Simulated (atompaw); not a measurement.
# Tm PAW (atompaw): all-electron and pseudo phase curves

| Property | Result |
| --- | --- |
| Element | thulium |
| Generator | atompaw 4.2.0.5 |
| Type | PAW |
| Functional | PBE |
| Relativity | scalar-relativistic |
| Frozen core | [Kr] |
| Valence charge | 33 |
| Reference configuration | 4d10 4f13 5s2 5p6 5d0 6s1 6p1 |
| Partial waves | 5s (bound): rc 1.85 bohr; 6s (bound): rc 2.30 bohr; 5p (bound): rc 2.25 bohr; 6p (bound): rc 1.76 bohr; 4d (bound): rc 0.95 bohr; 5d (bound, empty): rc 2.30 bohr; 4f (bound): rc 0.75 bohr; 4f channel at 0.3 Ry: rc 0.75 bohr |
| Local potential | bessel scheme, radius 1.95 bohr |
| Core correction | smooth core density matched at 1.90 bohr |
| Augmentation charge | besselshape compensation charge, radius 1.70 bohr; PAW radius 2.30 bohr; waves and projectors: custom polynom vanderbiltortho |

The phase is arctan(r·u′/u) with u = r·R(r), unwrapped; energies in Ry, scanned from -15 to 5 Ry. A pole is an energy at which the radial function vanishes at the test radius. The pseudo phase is shifted by a multiple of π to meet the all-electron one at the reference energy, and phase errors are pseudo minus all-electron; the curves can meet again beyond the range given. Levels narrower than the energy grid can be missing from the lists of poles.

Problem. For each channel, where are the poles, and over which energies does the pseudopotential scatter like the atom?

Solution.

| channel | radius (bohr) | reference energy (Ry) | poles, all-electron | poles, pseudo | unbroken range about the reference energy with phases within 0.05 rad | phase error 1 Ry above the reference energy (rad) |
| --- | --- | --- | --- | --- | --- | --- |
| s | 2.31 | -0.35 | -3.83 | -3.83 | the whole range | -0.004 |
| p | 2.31 | -0.13 | -1.57 | -1.57 | the whole range | -0.000 |
| d | 2.31 | -0.14 | -12.74, 1.64 | -12.74, 1.80 | below 3.0 | +0.013 |
| f | 2.31 | -0.34 | -0.27 | -0.27 | the whole range | +0.000 |

Phases in the f channel:

| E (Ry) | all-electron | pseudo |
| --- | --- | --- |
| -15.00 | 1.462 | 1.462 |
| -14.52 | 1.461 | 1.461 |
| -14.04 | 1.459 | 1.459 |
| -13.56 | 1.457 | 1.457 |
| -13.08 | 1.455 | 1.455 |
| -12.60 | 1.453 | 1.453 |
| -12.12 | 1.451 | 1.451 |
| -11.64 | 1.449 | 1.449 |
| -11.16 | 1.446 | 1.446 |
| -10.68 | 1.444 | 1.444 |
| -10.20 | 1.441 | 1.441 |
| -9.72 | 1.438 | 1.438 |
| -9.24 | 1.435 | 1.435 |
| -8.76 | 1.432 | 1.432 |
| -8.28 | 1.428 | 1.428 |
| -7.80 | 1.425 | 1.425 |
| -7.32 | 1.420 | 1.420 |
| -6.84 | 1.416 | 1.416 |
| -6.36 | 1.411 | 1.411 |
| -5.88 | 1.405 | 1.405 |
| -5.40 | 1.399 | 1.399 |
| -4.92 | 1.392 | 1.392 |
| -4.44 | 1.385 | 1.385 |
| -3.96 | 1.376 | 1.376 |
| -3.48 | 1.365 | 1.365 |
| -3.00 | 1.353 | 1.353 |
| -2.52 | 1.338 | 1.338 |
| -2.04 | 1.319 | 1.319 |
| -1.56 | 1.294 | 1.294 |
| -1.08 | 1.251 | 1.251 |
| -0.60 | 1.108 | 1.108 |
| -0.12 | -1.756 | -1.756 |
| 0.36 | -1.896 | -1.896 |
| 0.84 | -1.989 | -1.989 |
| 1.32 | -2.120 | -2.120 |
| 1.80 | -2.362 | -2.360 |
| 2.28 | -2.889 | -2.881 |
| 2.76 | -3.696 | -3.681 |
| 3.24 | -4.190 | -4.178 |
| 3.72 | -4.416 | -4.406 |
| 4.20 | -4.537 | -4.528 |
| 4.68 | -4.613 | -4.604 |

Cost: the atompaw run behind this took 71 s of wall time on one thread (processor not recorded).
